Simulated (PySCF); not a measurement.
# `COC(=O)c1cn[nH]n1`, C₄H₅N₃O₂

Molfile (atoms numbered from 1):
```
C4H5N3O2
     RDKit          3D

 14 14  0  0  0  0  0  0  0  0999 V2000
   -2.7421    0.3693   -0.2971 C   0  0  0  0  0  0  0  0  0  0  0  0
   -1.3379    0.5791   -0.3101 O   0  0  0  0  0  0  0  0  0  0  0  0
   -0.5983   -0.4320    0.1457 C   0  0  0  0  0  0  0  0  0  0  0  0
   -1.0505   -1.4736    0.5542 O   0  0  0  0  0  0  0  0  0  0  0  0
    0.8413   -0.1358    0.0969 C   0  0  0  0  0  0  0  0  0  0  0  0
    1.9043   -0.9722    0.5015 C   0  0  0  0  0  0  0  0  0  0  0  0
    3.0334   -0.3246    0.2922 N   0  0  0  0  0  0  0  0  0  0  0  0
    2.6593    0.8326   -0.2096 N   0  0  0  0  0  0  0  0  0  0  0  0
    1.3736    1.0007   -0.3483 N   0  0  0  0  0  0  0  0  0  0  0  0
   -3.0890    0.1866    0.7226 H   0  0  0  0  0  0  0  0  0  0  0  0
   -3.1879    1.2758   -0.6976 H   0  0  0  0  0  0  0  0  0  0  0  0
   -3.0018   -0.4938   -0.9144 H   0  0  0  0  0  0  0  0  0  0  0  0
    1.8694   -1.9588    0.9109 H   0  0  0  0  0  0  0  0  0  0  0  0
    3.3255    1.5461   -0.4690 H   0  0  0  0  0  0  0  0  0  0  0  0
  1  2  1  0
  2  3  1  0
  3  4  2  0
  3  5  1  0
  5  6  1  0
  6  7  2  0
  7  8  1  0
  8  9  1  0
  9  5  2  0
  1 10  1  0
  1 11  1  0
  1 12  1  0
  6 13  1  0
  8 14  1  0
M  END
```

Method used: GIAO B3LYP/pcSseg-1 magnetisability, rotational g tensor and spin-rotation constants, non-relativistic, gas phase (PySCF 2.14.0). Geometry: GFN2-xTB.

Task: What are the magnetisability and the molar susceptibility?

Result: Isotropic -1081 × 10⁻³⁰ J/T², or -65.1 × 10⁻⁶ cm³/mol; principal values -1667, -869, -706 × 10⁻³⁰ J/T², anisotropy 890 × 10⁻³⁰ J/T² (root of half the summed squared differences of the principal values). The susceptibility is in cgs units.

Task: Split it along the inertial axes a, b, c into diamagnetic and paramagnetic parts about the centre of mass, with the quadrupole moment.

Result: 
| axis | χ (10⁻⁶ cm³/mol) | diamagnetic (10⁻⁶ cm³/mol) | paramagnetic (10⁻⁶ cm³/mol) | summed x² of all electrons (Å²) | quadrupole Θ (D Å) |
| --- | --- | --- | --- | --- | --- |
| a | -51.6 | -337.1 | 285.5 | 268.6 | +9.49 |
| b | -43.2 | -1191.5 | 1148.3 | 67.2 | -6.13 |
| c | -100.4 | -1424.9 | 1324.5 | 12.2 | -3.36 |

Anisotropies 2χaa − χbb − χcc = +40.4 and 2χbb − χaa − χcc = +65.5 × 10⁻⁶ cm³/mol. Θ is traceless in Buckingham's convention.

Task: And the rotational g tensor?

Result: 
```tsv
axis	rotational constant (GHz)	g	nuclear part	electronic part
a	4.8410	-0.0919	0.5574	-0.6493
b	1.0654	-0.0198	0.5549	-0.5747
c	0.8781	+0.0066	0.5529	-0.5464
```
Asymmetric top; isotopes 12C, 1H, 14N, 16O; no vibrational averaging.

The PySCF run behind this (14 atoms in its input) needed 32 s (wall time) on one thread of Intel Xeon Platinum 8375C, with a peak memory of 0.77 GiB. The host was shared with other jobs, which can slow a run.
